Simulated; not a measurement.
`COC#CO[SiH3]` + H₂ → `C#COC` + `O[SiH3]`  (hydrogenolysis of a C–O bond)

Gas-phase electronic energies from the program, PBE0-D4/def2-TZVP geometries. CCSD(T)/CBS adds triple-zeta CCSD(T) − MP2 to the extrapolated MP2 energy (def2 sets, frozen cores). This one scheme is used for every species. Functionals use def2-TZVPP. B3LYP here is the variant with VWN-RPA as its local correlation; programs differ in this.

`COC#CO[SiH3]`:

```xyz
12

C    -0.563    2.887   -0.043
O    -0.520    1.761    0.834
C    -0.190    0.643    0.247
C     0.110   -0.393   -0.270
O     0.438   -1.519   -0.847
Si    0.581   -2.931    0.038
H    -1.304    2.727   -0.829
H     0.420    3.056   -0.491
H    -0.846    3.740    0.572
H    -0.717   -3.252    0.678
H     1.629   -2.766    1.074
H     0.961   -3.953   -0.961
```

H₂:

```xyz
2

H     0.336    0.003   -0.161
H    -0.336   -0.003    0.161
```

`C#COC`:

Cartesian coordinates in Å:
```
C 0.300 0.221 -2.052
C 0.015 0.507 -0.922
O -0.300 0.844 0.284
C -0.163 -0.203 1.252
H 0.550 -0.018 -3.056
H -0.816 -1.039 0.993
H -0.461 0.228 2.205
H 0.875 -0.539 1.296
```

`O[SiH3]`:

Cartesian coordinates in Å:
```
O 0.487 0.020 1.185
Si -0.203 0.147 -0.305
H 0.978 -0.777 1.385
H 0.816 0.089 -1.390
H -0.885 1.461 -0.327
H -1.192 -0.940 -0.548
```

CCSD(T)/CBS gives -139.3 kJ/mol.

Q: Another level gave -148.9 kJ/mol. Which?
A. B2PLYP/def2-TZVPP
B. HF/def2-TZVPP
C. CCSD/def2-TZVPP
D. B3LYP-D4/def2-TZVPP

A: B. HF/def2-TZVPP -148.9, B2PLYP -136.2, CCSD/def2-TZVPP -141.1, B3LYP-D4 -126.3 kJ/mol.

Largest T1 diagnostic among the species: 0.013.

In def2-TZVPP, CCSD(T) changes the Hartree–Fock value by +11.6 kJ/mol (the triples alone add +3.8 kJ/mol) and MP2 changes it by +11.2 kJ/mol. The D4 term adds +7.6 kJ/mol with B3LYP and +4.4 kJ/mol with PBE0; it sums over pairs of atoms, weighted by their polarisabilities, and B3LYP, whose exchange is more repulsive, gets the larger term. From PBE to PBE0 (25 % exact exchange), in def2-TZVPP and without D4, ΔE moves by −6.4 kJ/mol.

CCSD(T)/CBS has its own doubt, a few kJ/mol and more with outer-core shells, so smaller differences from it don't rank the levels.

Wall times of runs on species here (2 to 12 atoms): PBE0-D4/def2-TZVPP single point (4 runs), 0.05 to 3.8 s each on 2 to 4 threads; B3LYP-D4/def2-TZVPP single point (4 runs), 0.1 to 4.8 s each on 2 to 4 threads; PBE0-D4/def2-TZVP vibrational analysis (2 runs), 0.15 to 22 s each on 2 threads; PBE0-D4/def2-TZVP relaxation (4 runs), 0.15 to 41 s each on 2 to 4 threads; CCSD(T)/def2-TZVPP single point (4 runs), 0.1 s to 4.7 min each on 2 to 4 threads. The processor was Arm Neoverse V2 (where recorded). Some hosts were shared, and the program was a development build.
